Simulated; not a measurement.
Reactions of `CNC(O)O`.

Isolated molecules relaxed with PBE0-D4/def2-TZVP; ΔE leaves out vibrations. CCSD(T)/CBS adds triple-zeta CCSD(T) − MP2 to the extrapolated MP2 energy (def2 sets, frozen cores). This one scheme is used for every species, atoms too. Open shells (•) are unrestricted, without spin–orbit coupling. Spin–orbit coupling would lower the free atoms: a little for C, O. Bonds to Ga are less sure, by a few kJ/mol each and by 10 to 20 or more in all where they break to atoms, as the def2 sets lack core-valence functions. Scalar relativity is left out up to krypton. Each species was taken in one conformer, which may not be the lowest.

Question: Order these by ΔE at CCSD(T)/CBS, lowest first. (Best estimate.)
A. `CNC(O)O` → `[CH2]` (triplet) + `NC(O)O`
B. `CNC(O)O` → `NCOCO`
C. `CNC(O)O` + `[CH3][Al]([OH])[SH]` → `C[CH2][Al]([OH])[SH]` + `NC(O)O`
D. `CNC(O)O` + `BS` → `BSC(O)O` + CH₃NH₂
E. `CNC(O)O` + `O[CH2][GaH2]` → `CO[CH2][GaH2]` + `NC(O)O`
F. `CNC(O)O` → 2 C• + 7 H• + N• + 2 O•
G. `CNC(O)O` + H₂ → `CNCO` + H₂O

Answer: G (-0.56 eV), C (-0.19 eV), E (0.00 eV), D (+0.22 eV), B (+0.45 eV), A (+4.13 eV), F (+47.05 eV).

Largest T1 diagnostic: 0.015, for `BS`.

Wall times of runs on species here: PBE0-D4/def2-TZVP vibrational analysis (11 runs), 0.15 s to 2.7 min each. They ran on 2 to 4 threads of various AMD EPYC, Arm Neoverse and Intel Xeon processors (where recorded), plus one NVIDIA H100 GPU for one of the runs. Some shared hosts and GPUs; development build.
